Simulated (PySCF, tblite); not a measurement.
Isomers of C5H12N2. Method: GFN2-xTB as coded in tblite; computed harmonic values from a numerical Hessian at the method's own geometry, unscaled. Errors from tens to a few hundred cm⁻¹ against measured bands are possible. One conformer each.

Electronic energies: PBE0/pcSseg-1 single points on the GFN2-xTB geometries (PySCF, gas phase).

```
         SMILES  electronic energy, lowest = 0 (kcal/mol)
C[C@H]1CCN(C)N1                                       7.7
  C[C@H]1CCNN1C                                       8.0
    CN(N)C1CCC1                                      24.3
   CC(C)=NN(C)C                                      17.6
   CN/N=C/C(C)C                                       9.8
 CC(C)(C)/C=N/N                                       4.7
      NN1CCCCC1                                       0.0
```

Task: How do GFN2-xTB zero-point energies change the relative energies?

Result: 
```csv
SMILES,ZPE (kcal/mol),of it from modes above 1550 cm⁻¹,electronic (kcal/mol),"with ZPE, lowest = 0 (kcal/mol)",lowest mode (cm⁻¹),rings
NN1CCCCC1,107.5,53.6,0.0,0.0,145,1
CC(C)(C)/C=N/N,104.4,55.2,4.7,1.6,58,0
C[C@H]1CCN(C)N1,106.8,51.8,7.7,6.9,60,1
C[C@H]1CCNN1C,106.7,51.9,8.0,7.2,22,1
CN/N=C/C(C)C,104.3,54.2,9.8,6.5,46,0
CC(C)=NN(C)C,104.0,54.0,17.6,14.0,71,0
CN(N)C1CCC1,106.0,54.2,24.3,22.8,96,1
```

The zero-point energies span 3.5 kcal/mol, from `CC(C)=NN(C)C` to `NN1CCCCC1`. The lowest isomer stays, but the order above it changes.

Task: And how do the electronic energies of GFN2-xTB itself compare?

Result: `NN1CCCCC1` 0.9; `CC(C)(C)/C=N/N` 12.7; `C[C@H]1CCN(C)N1` 0.0; `C[C@H]1CCNN1C` 0.6; `CN/N=C/C(C)C` 11.7; `CC(C)=NN(C)C` 8.9; `CN(N)C1CCC1` 19.9 kcal/mol, lowest = 0. Against the energies above, taken from the same isomer `NN1CCCCC1`, the largest difference is 9.6 kcal/mol.

Task: What do entropy and thermal enthalpy add at 298.15 K and 1 bar (rigid rotor, harmonic oscillator, one conformer each)?

Result: 
| SMILES | point group | symmetry number | S (cal/(mol K)) | H − H(0) (kcal/mol) | ZPE + H − H(0) − TS (kcal/mol) |
| --- | --- | --- | --- | --- | --- |
| NN1CCCCC1 | C1 | 1 | 80.5 | 4.93 | 88.4 |
| CC(C)(C)/C=N/N | C1 | 1 | 91.0 | 6.35 | 83.6 |
| C[C@H]1CCN(C)N1 | C1 | 1 | 84.6 | 5.35 | 86.9 |
| CN/N=C/C(C)C | C1 | 1 | 93.4 | 6.45 | 82.9 |
| CC(C)=NN(C)C | C1 | 1 | 92.3 | 6.49 | 83.0 |
| CN(N)C1CCC1 | C1 | 1 | 85.9 | 5.56 | 86.0 |

Not tabulated: `C[C@H]1CCNN1C` (lowest mode only 22 cm⁻¹).

Wall-clock times with 19 atoms in the input, where recorded: PBE0/pcSseg-1 NMR shielding in PySCF (7 runs), 19 to 76 s each. They ran on one thread of various Arm Neoverse and Intel Xeon processors (where recorded). The times give a sense of scale. Some hosts were shared, so the times are rough.
